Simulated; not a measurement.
`C/C=N/C[SiH3]` + `[CH3][SnH]([OH])[OH]` → `C[O][SnH]([CH3])[OH]` + `C=NC[SiH3]`  (substitution at a C–C bond)

Isolated molecules relaxed with PBE0-D4/def2-TZVP; ΔE leaves out vibrations. CCSD(T)/CBS is the MP2 limit (def2-TZVPP, def2-QZVPP) plus CCSD(T) − MP2 in def2-TZVPP, frozen cores. Functionals use def2-TZVPP. B3LYP here is the variant with VWN-RPA as its local correlation; programs differ in this. Elements past krypton have def2 core potentials. For Sn outer-core shells are correlated without core-valence functions, which leaves a few kJ/mol of doubt a bond. Each species was taken in one conformer, which may not be the lowest.

```tsv
level	ΔE (kcal/mol)	difference from CCSD(T)/CBS
r2SCAN-D4	21.2	0.4
B3LYP-D4	19.7	-1.1
B2PLYP	20.5	-0.3
r2SCAN	21.2	0.4
B3LYP	19.8	-1.0
HF/def2-TZVPP	18.8	-2.0
CCSD/def2-TZVPP	20.2	-0.6
CCSD(T)/def2-TZVPP	20.4	-0.4
SCS-MP2/def2-QZVPP	20.9	0.1
CCSD/CBS(def2)	20.7	-0.1
CCSD(T)/CBS	20.8	0
```

Largest T1 diagnostic among the species: 0.013.

In def2-TZVPP, CCSD(T) changes the Hartree–Fock value by +1.6 kcal/mol (the triples alone add +0.1 kcal/mol) and MP2 changes it by +3.3 kcal/mol.

CCSD(T)/CBS has its own doubt, a few kJ/mol and more with outer-core shells, so smaller differences from it don't rank the levels.

Wall times of runs on species here: CCSD(T)/def2-TZVPP single point (4 runs), 12 s to 7.4 min each. They ran on 2 to 4 threads of various AMD EPYC and Arm Neoverse processors (where recorded), plus one NVIDIA H100 GPU for one of the runs. Some shared hosts and GPUs; development build.
